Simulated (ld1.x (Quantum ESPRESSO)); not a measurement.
**francium TM: all-electron and pseudo phase curves**

```json
{"Element": "francium (Fr)", "Generator": "ld1.x (Quantum ESPRESSO) 7.5", "Type": "norm-conserving Troullier–Martins (Kleinman–Bylander form)", "Functional": "BP86", "Relativity": "scalar-relativistic", "Frozen core": "[Xe] 4f14 5d10 6s2", "Valence charge": "7", "Reference configuration": "6p6 6d0 7s1 7p0", "Partial waves": "7s (bound): rc 3.05 bohr; 6p (bound): rc 3.20 bohr; 6d (bound, empty): rc 4.20 bohr", "Local potential": "the d channel", "Core correction": "a·sin(br)/r model core inside 1.60 bohr"}
```

The phase is arctan(r·u′/u) with u = r·R(r), unwrapped; energies in Ry, scanned from -3 to 5 Ry. A pole is an energy at which the radial function vanishes at the test radius. The pseudo phase is shifted by a multiple of π to meet the all-electron one at the reference energy, and phase errors are pseudo minus all-electron; the curves can meet again beyond the range given. Levels narrower than the energy grid can be missing from the lists of poles. Where the grid stepped over a known ghost or core level, its pole and its step of π were put in at the level’s energy.

**Question.** For each channel, where are the poles, and over which energies does the pseudopotential scatter like the atom?

**Answer.**

```tsv
channel	radius (bohr)	reference energy (Ry)	poles, all-electron	poles, pseudo	unbroken range about the reference energy with phases within 0.05 rad	phase error 1 Ry above the reference energy (rad)
s	4.55	-0.17	-2.09, 0.66, 3.84	-0.19, 0.86, 4.93	-0.2 to -0.1	+0.050
p	4.55	-0.90	-0.86, 1.44, 4.89	-0.86, 1.35, 4.30	below 0.2	-0.025
d	4.55	-0.02	0.42, 2.78	0.42, 2.64	below 1.2	-0.014
```

Note: ghost state, extra bound levels that the all-electron valence spectrum of the same l lacks: s at -2.62 eV. A true bound ghost makes a file unfit for plane-wave use.

Phases in the s channel:

| E (Ry) | all-electron | pseudo |
| --- | --- | --- |
| -3.00 | 1.434 | 1.435 |
| -2.76 | 1.427 | 1.428 |
| -2.52 | 1.418 | 1.420 |
| -2.28 | 1.404 | 1.411 |
| -2.04 | -1.718 | 1.399 |
| -1.80 | -1.749 | 1.385 |
| -1.56 | -1.769 | 1.366 |
| -1.32 | -1.794 | 1.341 |
| -1.08 | -1.829 | 1.304 |
| -0.84 | -1.884 | 1.245 |
| -0.60 | -1.991 | 1.131 |
| -0.36 | -2.278 | 0.825 |
| -0.12 | -3.453 | -3.430 |
| 0.12 | -4.366 | -4.311 |
| 0.36 | -4.594 | -4.548 |
| 0.60 | -4.694 | -4.649 |
| 0.84 | -4.759 | -4.709 |
| 1.08 | -4.816 | -4.753 |
| 1.32 | -4.881 | -4.792 |
| 1.56 | -4.980 | -4.832 |
| 1.80 | -5.199 | -4.880 |
| 2.04 | -6.045 | -4.949 |
| 2.28 | -7.264 | -5.072 |
| 2.52 | -7.576 | -5.377 |
| 2.76 | -7.691 | -6.396 |
| 3.00 | -7.751 | -7.294 |
| 3.24 | -7.791 | -7.557 |
| 3.48 | -7.820 | -7.666 |
| 3.72 | -7.843 | -7.726 |
| 3.96 | -7.864 | -7.765 |
| 4.20 | -7.884 | -7.793 |
| 4.44 | -7.905 | -7.816 |
| 4.68 | -7.928 | -7.835 |
| 4.92 | -7.958 | -7.853 |

Time and hardware: the calculation behind this took 2.4 s of wall time on one thread (processor not recorded).
